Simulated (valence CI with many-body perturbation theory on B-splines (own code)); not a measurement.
Bh III: electric-dipole lines

Method: configuration interaction combined with many-body perturbation theory (CI+MBPT): five valence electrons over a frozen Dirac-Fock core [Rn] 5f14, radial functions for each j: 7 s, 7 p, 8 d, 6 f, 4 g, 1 h, with the one-electron correlation potential Σ1, the two-electron term Σ2, the three-electron term Σ3, Breit, model QED; selected CI, second order for the rest, scaled by the run's own slope (own B-spline code, finite nucleus).

No measured levels were compared; by estimate terms of the open shell hold to 2 to 4 % of their energy, and close levels can change places; different configurations can be misplaced against each other by 1,000 to 8,000 cm⁻¹. Among the levels kept, up to 2400 cm⁻¹ of a level comes from second order outside the variational space, and about a tenth of that is noise between levels of different J, which matters for small intervals.

Lines 51 to 100 of 589 in falling wavelength, among levels below 93959 cm⁻¹, chosen from the strongest by gf and those to the six lowest levels. Wavelengths and rates use the calculated energies, so an error of 2000 cm⁻¹ moves a line at 2106 Å by 4.2 % and its rate by three times that or more. Electric multipoles are in the length gauge, E1 and E2 with the static RPA response of the core. Weak lines are less certain than strong ones. Lines between different terms over intervals too small for the method are left out, as are lines whose strength nearly cancels. Where a level lies close to another of its J and parity, the split of strength between their lines is uncertain. The highest levels of a list are the least certain.

Levels are named by their leading jj configuration (3d3/2^4 stands for four electrons in 3d with j = 3/2), which in mixed levels can hold well under half, so a name can repeat and another be missing. Letters in brackets count levels of one name in rising energy.

```tsv
λ vac (Å)	Upper	Lower	A (s⁻¹)	log gf	Branch %
2106	(6d3/2 6d5/2 7s^2 7p1/2) J=9/2	(6d3/2^2 6d5/2^2 7s) J=7/2 [e]	6.58e+06	-1.36	2.6
2105	(6d3/2^2 6d5/2^2 7p1/2) J=9/2 [a]	(6d3/2^2 6d5/2^2 7s) J=11/2 [a]	1.33e+07	-1.06	5.9
2098	(6d3/2^2 7s^2 7p1/2) J=5/2	(6d3/2^3 6d5/2 7s) J=7/2 [a]	2.14e+06	-2.07	4.4
2091	(6d3/2^3 6d5/2 7p1/2) J=7/2	(6d3/2^2 6d5/2 7s^2) J=9/2	1.37e+07	-1.14	4.8
2087	(6d3/2 6d5/2^2 7s 7p1/2) J=7/2 [e]	(6d3/2 6d5/2^3 7s) J=5/2 [a]	1.01e+07	-1.28	1.2
2065	(6d3/2^2 6d5/2 7s 7p1/2) J=5/2 [b]	(6d3/2^3 6d5/2 7s) J=7/2 [a]	1.94e+06	-2.13	1.2
2060	(6d3/2^2 6d5/2^2 7p1/2) J=13/2	(6d3/2^3 6d5/2^2) J=11/2	3.12e+07	-0.56	13.3
2052	(6d3/2^2 6d5/2^2 7p1/2) J=9/2 [b]	(6d3/2^2 6d5/2^2 7s) J=7/2 [b]	1.50e+07	-1.02	4.1
2040	(6d3/2 6d5/2^2 7s 7p1/2) J=7/2 [b]	(6d3/2 6d5/2^2 7s^2) J=7/2	1.10e+07	-1.26	2.5
2038	(6d3/2^3 7s 7p1/2) J=3/2 [b]	(6d3/2^3 7s^2) J=3/2	1.68e+07	-1.38	12.2
2034	(6d3/2^2 6d5/2^2 7p1/2) J=7/2 [a]	(6d3/2^3 6d5/2^2) J=5/2 [a]	9.13e+06	-1.34	3.1
2023	(6d3/2^2 6d5/2^2 7p1/2) J=11/2 [a]	(6d3/2^2 6d5/2^2 7s) J=9/2 [b]	1.06e+08	-0.11	51.7
2016	(6d3/2 6d5/2^2 7s 7p1/2) J=7/2 [d]	(6d3/2^2 6d5/2^2 7s) J=7/2 [e]	1.08e+07	-1.28	2.4
2015	(6d3/2^2 6d5/2^2 7p1/2) J=9/2 [d]	(6d3/2^2 6d5/2^2 7s) J=7/2 [e]	1.15e+07	-1.15	3.1
2010	(6d3/2^2 6d5/2^2 7p1/2) J=9/2 [b]	(6d3/2^2 6d5/2^2 7s) J=9/2 [b]	1.21e+07	-1.14	3.3
2007	(6d3/2^2 6d5/2^2 7p1/2) J=9/2 [c]	(6d3/2^3 6d5/2^2) J=11/2	5.58e+07	-0.47	15.3
2004	(6d3/2^2 6d5/2^2 7p1/2) J=7/2 [b]	(6d3/2^2 6d5/2^2 7s) J=9/2 [a]	1.29e+07	-1.21	4.3
2004	(6d3/2^2 6d5/2 7s 7p1/2) J=5/2 [a]	(6d3/2^3 6d5/2 7s) J=3/2 [a]	3.59e+06	-1.89	19.7
1997	(6d3/2^2 6d5/2^2 7p1/2) J=11/2 [a]	(6d3/2^2 6d5/2^2 7s) J=11/2 [a]	1.03e+07	-1.13	5.0
1996	(6d3/2^2 6d5/2 7s 7p1/2) J=3/2 [b]	(6d3/2^4 6d5/2) J=5/2	1.17e+07	-1.55	4.2
1993	(6d3/2^2 6d5/2^2 7p1/2) J=13/2	(6d3/2^2 6d5/2^2 7s) J=13/2	3.58e+07	-0.53	15.2
1992	(6d3/2^2 6d5/2^2 7p1/2) J=11/2 [b]	(6d3/2^2 6d5/2^2 7s) J=9/2 [c]	9.77e+06	-1.16	3.2
1991	(6d3/2^3 6d5/2 7p1/2) J=7/2	(6d3/2^3 6d5/2 7s) J=5/2 [b]	9.17e+06	-1.36	3.2
1986	(6d3/2^2 6d5/2^2 7p1/2) J=5/2 [b]	(6d3/2^2 6d5/2^2 7s) J=7/2 [a]	1.93e+07	-1.16	6.4
1985	(6d3/2^3 7s 7p1/2) J=3/2 [b]	(6d3/2^3 6d5/2 7s) J=3/2 [a]	2.72e+06	-2.19	2.0
1984	(6d3/2^2 6d5/2^2 7p1/2) J=9/2 [b]	(6d3/2^2 6d5/2^2 7s) J=11/2 [a]	1.37e+07	-1.09	3.8
1975	(6d3/2^2 7s^2 7p1/2) J=5/2	(6d3/2^3 6d5/2 7s) J=5/2 [a]	3.49e+06	-1.91	7.2
1973	(6d3/2^2 6d5/2^2 7p1/2) J=11/2 [b]	(6d3/2^3 6d5/2^2) J=11/2	1.50e+07	-0.98	4.9
1964	(6d3/2^2 6d5/2 7s 7p1/2) J=9/2 [c]	(6d3/2^3 6d5/2 7s) J=7/2 [b]	5.37e+07	-0.51	51.0
1964	(6d3/2^2 6d5/2^2 7p1/2) J=7/2 [b]	(6d3/2^3 6d5/2^2) J=5/2 [a]	3.99e+07	-0.73	13.2
1963	(6d3/2 6d5/2^2 7s 7p1/2) J=7/2 [e]	(6d3/2^2 6d5/2^2 7s) J=5/2 [d]	1.20e+07	-1.26	1.5
1955	(6d3/2^2 6d5/2^2 7p1/2) J=9/2 [d]	(6d3/2^2 6d5/2^2 7s) J=7/2 [d]	9.83e+07	-0.25	26.1
1953	(6d3/2 6d5/2^2 7s 7p1/2) J=9/2 [a]	(6d3/2 6d5/2^2 7s^2) J=7/2	2.18e+07	-0.90	5.1
1951	(6d3/2^2 6d5/2 7s 7p3/2) J=7/2	(6d3/2^2 6d5/2^2 7s) J=7/2 [e]	1.45e+07	-1.18	3.7
1948	(6d3/2^2 6d5/2 7s 7p1/2) J=5/2 [c]	(6d3/2^2 6d5/2 7s^2) J=3/2	1.56e+07	-1.27	11.9
1945	(6d3/2^2 6d5/2 7s 7p1/2) J=5/2 [b]	(6d3/2^3 6d5/2 7s) J=5/2 [a]	1.87e+07	-1.20	11.6
1944	(6d3/2^2 6d5/2^2 7p1/2) J=9/2 [a]	(6d3/2^2 6d5/2^2 7s) J=7/2 [a]	1.27e+08	-0.14	56.0
1943	(6d3/2 6d5/2^2 7s 7p1/2) J=5/2 [e]	(6d3/2^2 6d5/2^2 7s) J=3/2 [c]	1.56e+07	-1.27	3.4
1942	(6d3/2^3 6d5/2 7p1/2) J=5/2	(6d3/2^3 6d5/2 7s) J=7/2 [c]	1.59e+07	-1.27	3.0
1940	(6d3/2^2 6d5/2 7s 7p1/2) J=3/2 [c]	(6d3/2^2 6d5/2 7s^2) J=3/2	2.56e+07	-1.24	16.5
1940	(6d3/2^2 6d5/2 7s 7p1/2) J=7/2 [b]	(6d3/2^3 6d5/2 7s) J=7/2 [a]	2.84e+07	-0.89	18.7
1935	(6d3/2^2 6d5/2 7s 7p3/2) J=7/2	(6d3/2^2 6d5/2^2 7s) J=9/2 [d]	2.95e+07	-0.88	7.6
1931	(6d3/2^2 6d5/2 7s 7p1/2) J=9/2 [d]	(6d3/2^2 6d5/2 7s^2) J=9/2	3.21e+07	-0.75	6.8
1927	(6d3/2^2 6d5/2 7s 7p1/2) J=5/2 [e]	(6d3/2 6d5/2^2 7s^2) J=3/2	1.86e+07	-1.21	3.6
1927	(6d3/2^2 6d5/2^2 7p1/2) J=7/2 [a]	(6d3/2^3 6d5/2 7s) J=5/2 [b]	3.90e+07	-0.76	13.1
1925	(6d3/2^2 6d5/2^2 7p1/2) J=9/2 [c]	(6d3/2^2 6d5/2^2 7s) J=7/2 [c]	2.83e+07	-0.80	7.7
1920	(6d3/2^2 6d5/2 7s 7p1/2) J=7/2 [c]	(6d3/2^4 6d5/2) J=5/2	9.00e+07	-0.40	59.8
1920	(6d3/2^2 6d5/2^2 7p1/2) J=7/2 [a]	(6d3/2^3 6d5/2 7s) J=7/2 [c]	1.02e+07	-1.35	3.4
1919	(6d3/2 6d5/2^2 7s 7p1/2) J=11/2	(6d3/2^2 6d5/2^2 7s) J=9/2 [d]	3.28e+07	-0.66	10.1
1918	(6d3/2 6d5/2^2 7s 7p1/2) J=7/2 [e]	(6d3/2^2 6d5/2^2 7s) J=7/2 [d]	9.96e+06	-1.36	1.2
```

How does gf follow from A for the line at 2010 Å?

gf = 1.4992 × (2J+1)_upper × A / σ², with σ = 49742 cm⁻¹ and 2J+1 = 10: gf = 0.0730.

The calculation behind this took 13 min on one thread of Intel Xeon at 2.3 GHz. The host was shared with other jobs.
